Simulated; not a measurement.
Species: Ne. Configuration: [He] 2s1 2p6 3p1 (not the ground configuration).

All-electron calculation, non-relativistic Kohn-Sham, PBE, spin-polarised, spherical densities, point nucleus; open shells are filled with parallel spins first. Program: a radial shooting solver on a logarithmic mesh with Libxc functionals.

Energy parts (eV):
| part | energy |
|---|---|
| total | -3464.657 |
| kinetic | 3457.249 |
| electron-nucleus | -8249.875 |
| Hartree | 1650.348 |
| exchange-correlation | -322.380 |

Orbitals (lengths in bohr, moments of r in powers of bohr; r(max) is where P^2 peaks):
orbital  occ.  eigenvalue (eV)  r(max)     <r^4>    <r^2>
1s up       1        -847.1054  0.1028  0.002966  0.03372
1s down     1        -846.0286  0.1028  0.002965  0.03373
2s up       1         -51.2606  0.6729     1.563   0.8986
2s down     0         -48.9186  0.6755     1.649   0.9188
2p up       3         -27.8530  0.6054     2.450    1.003
2p down     3         -25.7795  0.6068     2.699    1.044
3p up       1          -1.6493   4.876      2637    39.01

The highest occupied level is 3p up at -1.649 eV. The configuration is held as typed, so some empty levels lie below it. The density falls to 0.001 e/bohr^3 at r = 3.49 bohr. The electron density at the nucleus is 607.2 e/bohr^3. Virial ratio -V/T = 2.00214. Spin moment in Bohr magnetons: 2. Summed over all electrons, <r^2> = 46.12 bohr^2, which gives a Langevin (diamagnetic) susceptibility term of -36.5 x 10^-6 cm^3/mol.

Cost: the calculation behind this took 0.11 s of wall time on one thread (processor not recorded).
